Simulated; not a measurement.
Dibenziodolium hydroxide, `[OH-].c1ccc2c(c1)[I+]c1ccccc1-2`. Total charge 0; singlet. Geometry PBE0-D4/def2-SVP.

```xyz
23

O    -2.8270   -1.6390    2.4152
H    -3.6250   -1.6588    1.8694
C     0.7090    3.6102    0.4308
C     1.4977    3.0350   -0.5691
C     1.3802    1.6824   -0.8692
C     0.4657    0.8872   -0.1652
C    -0.3194    1.4746    0.8354
C    -0.2044    2.8274    1.1362
I    -1.6933    0.0779    1.7916
C    -0.7099   -1.1850    0.4109
C    -1.0040   -2.5352    0.3433
C    -0.3096   -3.3032   -0.5899
C     0.6488   -2.7076   -1.4137
C     0.9290   -1.3492   -1.3114
C     0.2501   -0.5478   -0.3817
H     0.8084    4.6742    0.6603
H     2.2122    3.6507   -1.1202
H     2.0033    1.2465   -1.6534
H    -0.8203    3.2822    1.9184
H    -1.7526   -2.9330    1.0338
H    -0.5154   -4.3731   -0.6699
H     1.1899   -3.3141   -2.1436
H     1.6866   -0.9022   -1.9581
```

In the def2 sets I takes a core potential, while STO-3G treats all electrons; there is no spin–orbit coupling. The restricted singlet is unstable towards broken spin symmetry in Hartree–Fock (as tested in another run); at HF/STO-3G this wasn't settled.

(1) Estimate the orbital energies around the gap (eV) with HF/STO-3G, PBE-D4/def2-SVP, PBE-D4/def2-TZVP, r2SCAN-D4/def2-TZVP, BHLYP-D4/def2-TZVP.

## Answers

(1) 
| orbital | HF/STO-3G | PBE-D4/def2-SVP | PBE-D4/def2-TZVP | r2SCAN-D4/def2-TZVP | BHLYP-D4/def2-TZVP |
| --- | --- | --- | --- | --- | --- |
| HOMO−5 | -8.91 | -7.24 | -7.33 | -7.58 | -9.35 |
| HOMO−4 | -8.07 | -6.54 | -6.63 | -6.84 | -9.06 |
| HOMO−3 | -7.90 | -6.06 | -6.17 | -6.39 | -8.49 |
| HOMO−2 | -7.15 | -5.77 | -6.00 | -6.27 | -8.04 |
| HOMO−1 | -6.36 | -5.66 | -5.86 | -6.01 | -7.80 |
| HOMO | -4.58 | -5.38 | -5.62 | -5.84 | -7.42 |
| LUMO | 5.63 | -2.05 | -2.19 | -2.08 | -0.48 |
| LUMO+1 | 6.98 | -1.58 | -1.79 | -1.61 | 0.00 |
| LUMO+2 | 7.53 | -1.45 | -1.65 | -1.51 | 0.16 |
| LUMO+3 | 7.69 | -1.09 | -1.23 | -1.06 | 0.75 |
| LUMO+4 | 8.70 | -0.28 | -0.48 | -0.24 | 1.51 |
| LUMO+5 | 8.97 | 0.03 | -0.29 | 0.02 | 1.62 |

Cost: 5 timed runs behind this (inputs of 23 atoms) took 1.4 to 46 s of wall time each (median 13 s), on 4 threads of Arm Neoverse V2. Among them: PBE-D4/def2-SVP single point, 5 s; PBE-D4/def2-TZVP single point, 13 s; r2SCAN-D4/def2-TZVP single point, 28 s; BHLYP-D4/def2-TZVP single point, 46 s. Launch command: `dft run in.yaml --threads 4 --pin off --events-out ev --progress --plain --max-ram 6963MiB`. Each time covers all that its run computed. The hosts were shared with other jobs. The program was a development build.
